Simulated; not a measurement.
Excited configurations of the protactinium ion Pa+: one electron is placed in a higher orbital outside [Rn] 5f2 6d1. The ground configuration is [Rn] 5f2 7s2. Method: scalar-relativistic Kohn-Sham, r2SCAN, spin-polarised, spherical densities, finite nucleus; open shells are filled with parallel spins first (spin-orbit coupling, left out, can overturn this in heavy ions); meta-GGA in the generalised Kohn-Sham scheme; Fermi nuclear charge, rms radius 5.6995 fm; computed with a radial shooting solver on a logarithmic mesh with Libxc functionals. Excitation = E - E(ground); binding = E(ion) - E, where the ion is the core of charge +2; n* = 2/sqrt(2 binding) in atomic units, and the quantum defect is n - n*.

| outer orbital | excitation (eV) | binding (eV) | n* | quantum defect | eigenvalue (eV) |
|---|---|---|---|---|---|
| 6f | 8.606 | 3.504 | 3.941 | 2.059 | -2.457 |
| 7s | -0.009 | 12.118 | 2.119 | 4.881 | -9.789 |
| 7p | 4.080 | 8.030 | 2.603 | 4.397 | -6.258 |
| 7d | 7.520 | 4.590 | 3.443 | 3.557 | -3.446 |
| 7f | 9.779 | 2.331 | 4.832 | 2.168 | -1.764 |

The Delta-SCF ionisation energy is 12.110 eV (NIST Atomic Spectra Database: 11.9 eV, semi-empirical). Self-interaction in the functional shifts the binding energies and quantum defects, so they are the method's values and not measured ones. Open shells are spherical and high-spin; term and fine-structure splittings are not resolved. Spin-orbit splitting is averaged out at the scalar-relativistic level. A negative excitation energy means that this level of theory puts the configuration below the NIST ground configuration.

Run times: 7 timed runs behind this took 0.34 to 0.51 s of wall time each (median 0.4 s), on one thread (processor not recorded).
